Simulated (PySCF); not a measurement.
Highest harmonic wavenumber (cm⁻¹) of eight silicon and germanium compounds: PBE-D3(BJ) beside ωB97X-D3(BJ), computed with PySCF for isolated molecules in the bases named; differences from unrounded values. The eight are the first of their class met in an unordered collection, after screening for sound electronic states; none was chosen by its value. Each level has its own optimised geometry.

```csv
molecule,basis,ωB97X-D3(BJ),PBE-D3(BJ),difference
"dihydroxy(hydroxysilyl)silane (H6O3Si2), SMILES O[SiH2][SiH](O)O",def2-SVP,3930,3757,-173
"CH₅F₂NSi, SMILES N[SiH2]C(F)F",def2-SVP,3720,3579,-141
"SiFCl₂Br, SMILES [Si](Cl)(F)(Br)Cl",def2-SVP,948,906,-42
"C3H7ClSi, SMILES C[SiH2]/C=C/Cl",def2-SVP,3224,3116,-108
"CH6O3Si2, SMILES O[SiH2]C([SiH2]O)=O",def2-SVP,3806,3567,-240
"CH8N2OSi, SMILES CN[Si@@H](N)O",def2-SVP,3945,[?],[?]
"C3H5NSi2, SMILES C(#C)C1=N[SiH2][SiH2]1",def2-SVP,3481,[?],[?]
"bis(fluoromethyl)-hydroxysilane (C2H6F2OSi), SMILES [SiH](CF)(CF)O",def2-SVP,3948,[?],[?]
```

Question: Complete the blanks. (The exact figures need the calculation; the answer reports its results.)

Answer: 
- CH8N2OSi, SMILES CN[Si@@H](N)O, PBE-D3(BJ): 3772
- CH8N2OSi, SMILES CN[Si@@H](N)O, difference: -173
- bis(fluoromethyl)-hydroxysilane (C2H6F2OSi), SMILES [SiH](CF)(CF)O, PBE-D3(BJ): 3772
- bis(fluoromethyl)-hydroxysilane (C2H6F2OSi), SMILES [SiH](CF)(CF)O, difference: -176
- C3H5NSi2, SMILES C(#C)C1=N[SiH2][SiH2]1, PBE-D3(BJ): 3401
- C3H5NSi2, SMILES C(#C)C1=N[SiH2][SiH2]1, difference: -80

PBE-D3(BJ) lies below ωB97X-D3(BJ) in 8 and above it in 0 of the eight; the mean signed difference is -142 and the largest -240 cm⁻¹.
